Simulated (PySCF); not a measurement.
## Telling isomers of C$_{6}$H$_{11}$N$_{3}$Si apart by NMR

In vacuum, one averaged value for each set of equivalent atoms, a single conformation, relativity neglected. Shielding tensors at PBE0/pcSseg-1 (GIAO); structure optimised with GFN2-xTB; PySCF 2.14.0 with density-fitted response routines.

Scale: ¹H (σref 31.72) and ¹³C (σref 186.93) against TMS (reference shieldings calculated alike). Where no couplings were computed, multiplicities follow the n + 1 count of equivalent neighbours, and m marks all less simple cases (inequivalent or close neighbours, rings, F or P nearby). Shifts are as computed. Against solution values, carbons near 30 ppm lie about +3 ppm off and those near 130 ppm about +5 ppm. Of 1211 compounds with measured shifts, 218 miss one by over three times the rms of a fit or turn the order of signals round; such compounds aren't used in these exercises.

(1) Tabulate the signals of `C=Cc1cnn([SiH](C)C)n1`, `CC(C)c1nnncc1[SiH3]`, `C=Cc1ncnn1[SiH](C)C`, `C[Si](C)(C)c1nccnn1`, `C=Cc1cnnn1[SiH](C)C` and their relative energies.

(2) What is the quickest way to tell C[Si](C)(C)c1nccnn1 from C=Cc1cnnn1[SiH](C)C?

(3) What is the quickest way to tell C=Cc1cnn([SiH](C)C)n1 from C=Cc1cnnn1[SiH](C)C?

(4) What is the quickest way to tell CC(C)c1nnncc1[SiH3] from C=Cc1cnnn1[SiH](C)C?

Answers

(1) 
```tsv
SMILES	carbon types	δC	δH	E rel. (kcal/mol)
C=Cc1cnn([SiH](C)C)n1	1×C 2×CH 1×CH2 2×CH3	154.3, 140.5, 132.6, 124.3, -1.3	7.60 (s, 1H), 6.94 (m, 1H), 6.89 (m, 1H), 5.71 (m, 1H), 5.56 (sept, 1H), 0.58 (d, 6H)	13.8
CC(C)c1nnncc1[SiH3]	2×C 2×CH 2×CH3	177.0, 159.8, 123.9, 42.2, 24.6	9.12 (s, 1H), 4.56 (s, 3H), 2.82 (sept, 1H), 1.65 (d, 6H)	58.4
C=Cc1ncnn1[SiH](C)C	1×C 2×CH 1×CH2 2×CH3	164.9, 158.0, 129.7, 128.8, -1.3	7.99 (s, 1H), 7.22 (m, 1H), 6.83 (m, 1H), 5.92 (m, 1H), 5.53 (sept, 1H), 0.56 (d, 6H)	0.0
C[Si](C)(C)c1nccnn1	1×C 2×CH 3×CH3	185.0, 155.8, 151.7, -1.3	9.52 (d, 1H), 8.68 (d, 1H), 0.46 (s, 9H)	20.3
C=Cc1cnnn1[SiH](C)C	1×C 2×CH 1×CH2 2×CH3	148.3, 135.2, 129.5, 122.6, -1.5	8.22 (s, 1H), 7.00 (m, 1H), 6.30 (m, 1H), 5.74 (m, 1H), 5.52 (sept, 1H), 0.62 (d, 6H)	19.7
```

Energies are electronic energies at PBE0/pcSseg-1 on these geometries, without zero-point or thermal terms, each for the one conformer computed, which needn't be the lowest.

(2) Count the carbon signals: 4 against 5. The first has a substituted aromatic carbon next to a ring nitrogen (C) at 185.0 ppm, the second a terminal =CH2 carbon at 122.6 ppm. Their most deshielded carbons lie at 185.0 and 148.3 ppm. In the proton spectra the most deshielded non-exchanging signals are 9.52 (d, 1H) and 8.22 (s, 1H).

(3) Both give the same number of carbon signals, with the same numbers of each carbon type, so the positions decide. The first has a substituted aromatic carbon next to a ring nitrogen (C) at 154.3 ppm, the second a substituted aromatic carbon next to a ring nitrogen (C) at 148.3 ppm. In the proton spectra the most deshielded non-exchanging signals are 7.60 (s, 1H) and 8.22 (s, 1H).

(4) Both give the same number of carbon signals, but DEPT or the intensities differ. The first has an sp3 CH on an aromatic ring at 42.2 ppm, the second a terminal =CH2 carbon at 122.6 ppm. Their most deshielded carbons lie at 177.0 and 148.3 ppm. In the proton spectra the most deshielded non-exchanging signals are 9.12 (s, 1H) and 8.22 (s, 1H).

Cost: 5 timed runs behind this (PBE0/pcSseg-1 NMR shielding; inputs of 21 atoms) took 42 s to 2.3 min of wall time each (median 64 s), on one thread of Arm Neoverse V1 or Arm Neoverse V2 (where recorded). Some hosts were shared with other jobs.
